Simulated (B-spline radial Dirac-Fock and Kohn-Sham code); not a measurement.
## Radiative decay of the 1s hole in Pa²⁺

System: protactinium as Pa²⁺, configuration [Rn] 5f2 6d1.

The computed values come from an atomic code on a B-spline grid: a relativistic independent-particle model: LDA orbitals of the hole state, radiative multipoles to third order, Auger rates from the Coulomb interaction with a continuum orbital, Dirac-Fock energies.

| line | multipole | energy (eV) | width (meV) | share (%) |
| --- | --- | --- | --- | --- |
| K-L1 | M1 | 91479.5 | 91.9 | 0.106 |
| Kα2 | E1 | 92280.5 | 25900 | 29.8 |
| Kα1 | E1 | 95863.1 | 41800 | 48.1 |
| K-M1 | M1 | 107221.5 | 29.4 | 0.0338 |
| Kβ3 | E1 | 107582.6 | 4730 | 5.44 |
| Kβ1 | E1 | 108413.0 | 9330 | 10.7 |
| Kβ5'' | E2 | 108983.3 | 164 | 0.189 |
| Kβ5' | E2 | 109150.4 | 189 | 0.217 |
| Kβ2'' | E1 | 111364.5 | 1180 | 1.35 |
| Kβ2' | E1 | 111581.6 | 2400 | 2.76 |
| K-N4 | E2 | 111842.0 | 47.8 | 0.0550 |
| K-N5 | E2 | 111882.0 | 55.1 | 0.0634 |
| K-O2 | E1 | 112345.6 | 279 | 0.321 |
| K-O3 | E1 | 112395.5 | 566 | 0.651 |
| K-P2 | E1 | 112566.4 | 50.6 | 0.0583 |
| K-P3 | E1 | 112574.9 | 97.6 | 0.112 |

The listed lines hold 100.0 % of the radiative rate. The radiative width is 86.9 eV in the length form and 88.9 eV in the velocity form; the two differ because the transition energies are not eigenvalue differences of the potential that gave the orbitals. Kα2/Kα1 is 0.620 and Kβ/Kα is 0.283.
